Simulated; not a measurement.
Rn3+, 83 electrons, occupied as [Xe] 4f12 5d10 6s2 6p5 (not the ground configuration). All-electron calculation, Dirac Kohn-Sham, PBE, spin-unpolarised, spherical densities, point nucleus; open shells are shared between the two j in proportion to 2j + 1. Program: a radial shooting solver on a logarithmic mesh with Libxc functionals.

Unscreened Slater integrals over Kohn-Sham orbitals (eV). Large and small components are both included.

F0(6p3/2,6p3/2): 11.771
F2(6p3/2,6p3/2): 6.4871
F0(6p3/2,6p1/2): 12.322
G2(6p3/2,6p1/2): 6.5321
F0(6p3/2,6s1/2): 12.867
G1(6p3/2,6s1/2): 7.8635
F0(6p3/2,5d5/2): 14.329
F2(6p3/2,5d5/2): 4.7445
G1(6p3/2,5d5/2): 1.4423
G3(6p3/2,5d5/2): 1.3686
F0(6p1/2,6p1/2): 13.001
F0(6p1/2,6s1/2): 13.689
G1(6p1/2,6s1/2): 9.3823
F0(6p1/2,5d5/2): 15.601
G3(6p1/2,5d5/2): 1.9848
F0(6s1/2,6s1/2): 14.541
F0(6s1/2,5d5/2): 17.074
G2(6s1/2,5d5/2): 3.1592
F0(5d5/2,5d5/2): 24.004
F2(5d5/2,5d5/2): 12.716
F4(5d5/2,5d5/2): 8.6283

Timing: the calculation behind this took 0.21 s on one thread (processor not recorded).
